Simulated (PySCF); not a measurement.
# Worked example: chemical shift, span and skew from a shielding tensor

B(F)(Me)2(NH3) (C2H9BFN), SMILES CB(C)F.N (of its parts, which are bonded in the computed structure), neutral, multiplicity 1. Atoms are numbered in the order given.

```xyz
14

B      0.0988    -0.1444     0.0000
F      1.4789     0.1535     0.0000
C     -0.4004    -0.8215     1.3736
H     -1.4981    -0.9344     1.4380
H      0.0231    -1.8370     1.4578
H     -0.0661    -0.2676     2.2709
C     -0.4004    -0.8215    -1.3736
H      0.0231    -1.8370    -1.4578
H     -1.4981    -0.9344    -1.4380
H     -0.0661    -0.2676    -2.2709
N     -0.5544     1.4269     0.0000
H     -1.5761     1.4226     0.0000
H     -0.2303     1.9324     0.8283
H     -0.2303     1.9324    -0.8283
```

Geometry optimised at B3LYP-D3(BJ)/def2-SVP.

GIAO shieldings from PBE/pcSseg-1 run with PySCF, non-relativistic, no solvent. The symmetric part of the tensor of N11 has the principal values 183.1, 184.7, 215.4 ppm. The same nucleus in NH3 has σ = 267.0 ppm at this level (PySCF, at its B3LYP-D3(BJ)/def2-TZVP geometry).

Question: Work out the isotropic shielding, the ¹⁵N shift against NH3, the span and the skew.

Answer: 
σ(iso) = (σ11 + σ22 + σ33)/3 = 194.4 ppm. δ = σ(ref) − σ(iso) = 267.0 − (194.4) = 72.6 ppm.
Span Ω = σ33 − σ11 = 32.3 ppm. Skew κ = 3(σ(iso) − σ22)/Ω = 0.90. Tumbling in solution averages the tensor to δ; in a static solid the shielding alone would spread this spin-1/2 line over Ω.
